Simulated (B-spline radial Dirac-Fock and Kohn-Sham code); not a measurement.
# Elastic scattering of 70.8 keV electrons by atomic oganesson

Model: relativistic (Dirac) partial waves in the static field of the Dirac-Fock atom with Furness-McCarthy exchange, without polarisation or absorption potentials. Program: a radial atomic solver.

Input file task.json (cfg lists n, l and occupation; rrms is the nuclear radius in fm):

```json
{"items": [{
  "Z": 118,
  "q": 0,
  "cfg": [[1, 0, 2], [2, 0, 2], [2, 1, 6], [3, 0, 2], [3, 1, 6], [3, 2, 10], [4, 0, 2], [4, 1, 6], [4, 2, 10], [4, 3, 14], [5, 0, 2], [5, 1, 6], [5, 2, 10], [5, 3, 14], [6, 0, 2], [6, 1, 6], [6, 2, 10], [7, 0, 2], [7, 1, 6]],
  "A": 295,
  "rrms": 6.1352,
  "do": "elastic",
  "energies": [[70800.0, 0]],
  "theta": [0, 10, 20, 30, 40, 50, 60, 70, 80, 90, 100, 110, 120, 130, 140, 150, 160, 170, 180]
}]}
```

Command: `python xray2_run.py task.json out`

```csv
θ (°),dσ/dΩ (a₀²/sr),Sherman function
0,1020,0.000
10,0.656,0.003
20,0.0737,-0.009
30,0.0201,-0.033
40,0.00728,-0.007
50,0.00315,0.118
60,0.00162,0.299
70,0.000997,0.377
80,0.000735,0.228
90,0.000625,-0.093
100,0.000586,-0.427
110,0.000586,-0.660
120,0.000606,-0.760
130,0.000637,-0.747
140,0.000672,-0.656
150,0.000705,-0.518
160,0.000732,-0.355
170,0.000750,-0.180
180,0.000756,0.000
```

The total elastic cross section is 1.60 a₀², the first transport cross section 0.0165 a₀² and the second, weighted with (3/2) sin²θ, 0.0311 a₀². The mean deflection is ⟨1 − cos θ⟩ = 0.0103, and 0.25 % of the collisions scatter beyond 90°.

On this grid of angles the cross section has a minimum near 110°.

Values without a named source are computed, but for edge energies of neutral atoms, which are taken from tables.
